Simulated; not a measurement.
Gas-phase electronic energies from the program, PBE0-D4/def2-TZVP geometries. CCSD(T)/CBS is the MP2 limit (def2-TZVPP, def2-QZVPP) plus CCSD(T) − MP2 in def2-TZVPP, frozen cores. This one scheme is used for every species. DFT in def2-TZVPP. One conformer a species, not always the lowest.

Reaction (ligand exchange at the Si–S bond): `CB[SiH2]S` + NH₃ → `CB[SiH2]N` + H₂S

`CB[SiH2]S`:

```xyz
11

C    -0.234   -1.786   -0.124
B     0.784   -0.638   -0.328
Si    0.397    1.303    0.053
S    -1.602    1.465    0.823
H     0.213   -2.763    0.070
H    -0.710   -1.873   -1.119
H    -1.045   -1.591    0.580
H     1.859   -0.885   -0.803
H     0.543    2.130   -1.180
H     1.377    1.838    1.044
H    -1.582    2.798    0.985
```

NH₃:

Cartesian coordinates in Å:
```
N 0.005 0.271 0.078
H 0.774 -0.249 0.482
H -0.850 -0.189 0.368
H 0.071 0.167 -0.927
```

`CB[SiH2]N`:

Cartesian coordinates in Å:
```
C -0.312 0.863 -1.917
B 0.307 0.678 -0.503
Si -0.261 -0.791 0.750
N 0.397 -0.562 2.329
H -1.206 0.277 -2.139
H 0.470 0.565 -2.633
H -0.501 1.918 -2.144
H 1.207 1.415 -0.195
H 0.120 -2.087 0.084
H -1.747 -0.858 0.879
H 0.190 -1.209 3.073
H 1.336 -0.208 2.416
```

H₂S:

```xyz
3

S     0.213   -0.162   -0.559
H    -0.844   -0.537    0.177
H     0.631    0.699    0.382
```

Problem. Is it downhill or uphill in electronic energy at CCSD(T)/CBS, and by how much? (An estimate is asked.)

Solution. The program gave: Uphill: ΔE = +22.1 kJ/mol.

Problem. What do these levels give: revPBE-D4, BLYP-D4, BHLYP-D4, ωB97M-V, B2PLYP, PBE, PBE0, r2SCANh, BHLYP, CCSD/def2-SVP, SCS-MP2/def2-TZVPP, HF/def2-QZVPP? (Best estimate.)

Solution. The program gave: revPBE-D4 29.7, BLYP-D4 21.1, BHLYP-D4 18.1, ωB97M-V 19.8, B2PLYP 17.8, PBE 26.6, PBE0 25.2, r2SCANh 23.6, BHLYP 13.5, CCSD/def2-SVP 16.1, SCS-MP2/def2-TZVPP 18.0, HF/def2-QZVPP 9.0 kJ/mol.

Largest T1 diagnostic among the species: 0.011.

The D4 term adds +4.1 kJ/mol with B3LYP and +2.2 kJ/mol with PBE0; it sums over pairs of atoms, weighted by their polarisabilities, and B3LYP, whose exchange is more repulsive, gets the larger term. Leaving LDA and LC-ωPBE aside and taking each functional with its dispersion term where it has one, the values, not all of them listed here, spread over 15.3 kJ/mol, from CAM-B3LYP-D4 to revPBE-D4. LDA lies −4.3 kJ/mol from PBE without D4.

B3LYP here is the variant with VWN-RPA as its local correlation; programs differ in this.

Wall times of runs on species here (3 to 12 atoms): revPBE-D4/def2-TZVPP single point (4 runs), 0.15 to 3 s each; PBE0-D4/def2-TZVPP single point (4 runs), 0.25 to 4.1 s each; LC-wPBE/def2-TZVPP single point (3 runs), 0.75 to 3.8 s each; B97M-V/def2-TZVPP single point (4 runs), 0.55 to 14 s each; PBE0-D4/def2-TZVP relaxation (4 runs), 0.6 s to 2.5 min each; CCSD(T)/def2-TZVPP single point (4 runs), 0.3 s to 9.4 min each. They ran on 2 threads of AMD EPYC 7R13 or Arm Neoverse V2 (where recorded). Some hosts were shared, and the program was a development build.
